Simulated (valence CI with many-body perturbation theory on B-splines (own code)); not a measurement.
# Level structure of Cm24+

Computed by valence CI with perturbative core correlation (CI+MBPT): four valence electrons over a frozen Dirac-Fock core [Xe] 4f14, radial functions for each j: 7 s, 7 p, 8 d, 6 f, 4 g, 1 h, with the one-electron correlation potential Σ1 (screened to all orders), the two-electron term Σ2, the three-electron term Σ3, Breit, model QED; selected single and double excitations, second order for the rest, scaled by the run's own slope (own B-spline code, finite nucleus).

No measured levels were compared; by estimate terms of the open shell hold to 2 to 4 % of their energy, and close levels can change places. Only levels of the ground parity were solved; by the run's estimate the other parity begins above the list, which can be wrong where configurations are misplaced.

Levels 1 to 31 of 31, with energies above the lowest level, (5d3/2^4) J=0. "Leading %" is the weight of the configuration and term that name the level; weights of strongly mixed levels are sums over their largest components and can fall short, so below about 35 % the name and the second component can differ from the true leading terms, or belong to a minority configuration. In the jj column 3d3/2^4 stands for four electrons in 3d with j = 3/2. Lifetimes count E1, E2, E3, M1 and M2 decay at the calculated energies, and are blank where another channel may lead or the interval is too uncertain; long ones can be off by a factor of two.

```tsv
No.	Configuration	Term	J	E (eV)	Leading %	Leading jj	Second component	Lifetime
1	5d⁴	³P	0	0.000	59	5d3/2^4 (98 %)	28 % 5d⁴ ⁵D	
2	5d⁴	⁵D	1	11.821	59	5d3/2^3 5d5/2 (98 %)	40 % 5d⁴ ³P	45.3 μs
3	5d⁴	³F	4	14.949	28	5d3/2^3 5d5/2 (98 %)	24 % 5d⁴ ³H	
4	5d⁴	⁵D	2	15.227	38	5d3/2^3 5d5/2 (92 %)	17 % 5d⁴ ³D	2.49 ms
5	5d⁴	³F	3	16.055	29	5d3/2^3 5d5/2 (94 %)	20 % 5d⁴ ⁵D	99.5 ms
6	5d⁴	⁵D	0	25.873	65	5d3/2^2 5d5/2^2 (97 %)	22 % 5d⁴ ¹S	16.9 μs
7	5d⁴	⁵D	2	26.065	50	5d3/2^2 5d5/2^2 (94 %)	16 % 5d⁴ ³F	24.8 μs
8	5d⁴	³H	4	26.704	40	5d3/2^2 5d5/2^2 (98 %)	36 % 5d⁴ ⁵D	44.2 μs
9	5d⁴	⁵D	3	26.945	49	5d3/2^2 5d5/2^2 (93 %)	33 % 5d⁴ ³G	44.2 μs
10	5d⁴	³H	5	28.161	67	5d3/2^2 5d5/2^2 (100 %)	33 % 5d⁴ ³G	84.6 μs
11	5d⁴	³P	1	28.948	42	5d3/2^2 5d5/2^2 (96 %)	41 % 5d⁴ ³D	41.6 μs
12	5d⁴	¹I	6	29.078	52	5d3/2^2 5d5/2^2 (99 %)	48 % 5d⁴ ³H	84.0 ms
13	5d⁴	³F	3	29.885	44	5d3/2^2 5d5/2^2 (97 %)	24 % 5d⁴ ³D	62.0 μs
14	5d⁴	³G	4	30.140	55	5d3/2^2 5d5/2^2 (98 %)	39 % 5d⁴ ¹G	195 μs
15	5d⁴	³F	2	30.345	33	5d3/2^2 5d5/2^2 (97 %)	30 % 5d⁴ ³D	136 μs
16	5d⁴	³F	2	33.305	50	5d3/2^2 5d5/2^2 (96 %)	29 % 5d⁴ ³P	30.5 μs
17	5d⁴	³F	4	34.312	65	5d3/2^2 5d5/2^2 (96 %)	26 % 5d⁴ ¹G	107 μs
18	5d⁴	¹D	2	37.032	40	5d3/2^2 5d5/2^2 (93 %)	31 % 5d⁴ ³P	363 μs
19	5d⁴	³P	0	40.440	59	5d3/2^2 5d5/2^2 (80 %)	41 % 5d⁴ ¹S	63.1 μs
20	5d⁴	⁵D	4	40.925	36	5d3/2 5d5/2^3 (94 %)	23 % 5d⁴ ³H	19.2 μs
21	5d⁴	³F	3	41.112	43	5d3/2 5d5/2^3 (97 %)	29 % 5d⁴ ⁵D	17.0 μs
22	5d⁴	³D	1	42.264	51	5d3/2 5d5/2^3 (97 %)	28 % 5d⁴ ³P	13.4 μs
23	5d⁴	³G	5	42.696	67	5d3/2 5d5/2^3 (100 %)	33 % 5d⁴ ³H	34.7 μs
24	5d⁴	³H	6	43.025	52	5d3/2 5d5/2^3 (99 %)	48 % 5d⁴ ¹I	40.3 μs
25	5d⁴	³F	2	44.423	46	5d3/2 5d5/2^3 (95 %)	38 % 5d⁴ ³P	20.7 μs
26	5d⁴	³D	3	44.952	36	5d3/2 5d5/2^3 (98 %)	32 % 5d⁴ ¹F	28.0 μs
27	5d⁴	¹S	0	46.806	77	5d3/2 5d5/2^3 (76 %)	18 % 5d⁴ ³P	37.1 μs
28	5d⁴	³P	1	48.071	89	5d3/2 5d5/2^3 (98 %)	8 % 5d⁴ ³D	23.0 μs
29	5d⁴	³F	3	48.181	64	5d3/2 5d5/2^3 (99 %)	32 % 5d⁴ ¹F	33.4 μs
30	5d⁴	¹G	4	48.598	66	5d3/2 5d5/2^3 (97 %)	23 % 5d⁴ ³F	27.3 μs
31	5d⁴	¹D	2	49.278	61	5d3/2 5d5/2^3 (88 %)	26 % 5d⁴ ³P	31.2 μs
```

The ionisation energy to 5d³ ⁴F3/2 of the next ion comes out as 658.9 eV (NIST: 657 ± 4 eV (theoretical)). All 31 levels together are meant to be complete up to 51.249 eV.

Time and hardware: the calculation behind this took 81 s of wall time on one thread of Arm Neoverse V1. The host was shared, so the time is rough.
